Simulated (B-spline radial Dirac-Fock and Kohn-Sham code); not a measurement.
Magnetic form factor of the 4f shell of U⁴³⁺

System: U⁴³⁺, configuration [Kr] 4d10 4f3.

Level of theory: relativistic Hartree-Fock (Dirac-Fock) wave functions, averaged over the configuration; a B-spline atomic structure program. ⟨j_K⟩ is the integral of the 4f radial density with the spherical Bessel function j_K(4πsr), s = sin θ/λ.

Hund's rules give S = 3/2, L = 6, J = 9/2 for 4f3, so g = 0.727, and the dipole approximation is F = ⟨j0⟩ + C₂⟨j2⟩ with C₂ = (2 − g)/g = 1.750.

```
s (Å⁻¹)    ⟨j0⟩    ⟨j2⟩    ⟨j4⟩    ⟨j6⟩  F (dipole)
      0  1.0000  0.0000  0.0000  0.0000      1.0000
   0.05  0.9981  0.0008  0.0000  0.0000      0.9994
    0.1  0.9923  0.0031  0.0000  0.0000      0.9977
   0.15  0.9828  0.0068  0.0000  0.0000      0.9948
    0.2  0.9697  0.0121  0.0001  0.0000      0.9908
   0.25  0.9530  0.0186  0.0001  0.0000      0.9856
    0.3  0.9330  0.0264  0.0003  0.0000      0.9792
   0.35  0.9099  0.0354  0.0005  0.0000      0.9718
    0.4  0.8839  0.0453  0.0008  0.0000      0.9631
   0.45  0.8552  0.0561  0.0013  0.0000      0.9534
    0.5  0.8242  0.0676  0.0020  0.0000      0.9425
    0.6  0.7565  0.0920  0.0039  0.0001      0.9174
    0.7  0.6830  0.1172  0.0068  0.0002      0.8881
    0.8  0.6064  0.1420  0.0108  0.0005      0.8549
    0.9  0.5290  0.1651  0.0160  0.0010      0.8180
      1  0.4530  0.1857  0.0224  0.0017      0.7779
    1.1  0.3802  0.2029  0.0299  0.0027      0.7353
    1.2  0.3120  0.2163  0.0382  0.0041      0.6905
    1.4  0.1936  0.2308  0.0567  0.0082      0.5975
    1.6  0.1020  0.2297  0.0756  0.0143      0.5039
```

Radial moments of the shell: ⟨r²⟩ = 0.1044, ⟨r⁴⟩ = 0.01725, ⟨r⁶⟩ = 0.004160 in powers of bohr.

Values without a named source are computed, but for edge energies of neutral atoms, which are taken from tables.
